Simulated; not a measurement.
Consider the ligand exchange at the Si–O bond: `CO[Si](O)(O)O[SiH3]` + `OB(O)Br` → `OB(Br)O[SiH3]` + `CO[Si](O)(O)O`.

Computed with an electronic-structure code on PBE0-D4/def2-TZVP structures; ΔE is electronic, products minus reactants. CBS: MP2 limit from def2 TZ/QZ plus the TZ coupled-cluster correction, frozen cores. DFT in def2-TZVPP. B3LYP here is the variant with VWN-RPA as its local correlation; programs differ in this. For Br outer-core shells are correlated without core-valence functions, which leaves a few kJ/mol of doubt a bond. Scalar relativity is left out up to krypton. One conformer a species, not always the lowest.

| level | ΔE (kJ/mol) | difference from CCSD(T)/CBS |
| --- | --- | --- |
| PBE-D4 | 19.1 | -0.8 |
| r2SCAN-D4 | 20.1 | 0.2 |
| PBE0-D4 | 21.5 | 1.6 |
| B3LYP-D4 | 22.7 | 2.8 |
| ωB97M-V | 21.1 | 1.2 |
| B2PLYP | 21.5 | 1.6 |
| PBE | 18.4 | -1.5 |
| r2SCAN | 19.4 | -0.5 |
| HF/def2-TZVPP | 27.7 | 7.8 |
| SCS-MP2/def2-TZVPP | 21.2 | 1.3 |
| CCSD(T)/def2-TZVPP | 21.7 | 1.8 |
| HF/def2-QZVPP | 28.0 | 8.1 |
| MP2/def2-QZVPP | 19.1 | -0.8 |
| SCS-MP2/def2-QZVPP | 20.4 | 0.5 |
| MP2/CBS(def2) | 18.2 | -1.7 |
| CCSD/CBS(def2) | 21.1 | 1.2 |
| CCSD(T)/CBS | 19.9 | 0 |

Largest T1 diagnostic among the species: 0.011.

In def2-TZVPP, CCSD(T) changes the Hartree–Fock value by −6.0 kJ/mol (the triples alone add −1.2 kJ/mol) and MP2 changes it by −7.6 kJ/mol.

CCSD(T)/CBS has its own doubt, a few kJ/mol and more with outer-core shells, so smaller differences from it don't rank the levels.

Wall times of runs on species here (6 to 15 atoms): PBE-D4/def2-TZVPP single point (4 runs), 0.9 to 3.6 s each on 2 to 4 threads, plus one NVIDIA H100 GPU for one of the runs; PBE0-D4/def2-TZVP vibrational analysis (3 runs), 32 s to 3.2 min each on 2 to 4 threads, plus one NVIDIA H100 GPU for one of the runs. They ran on AMD EPYC 7R13 or Arm Neoverse V2 (where recorded). Some hosts and some GPUs were shared, so the times are rough. The program was a development build.
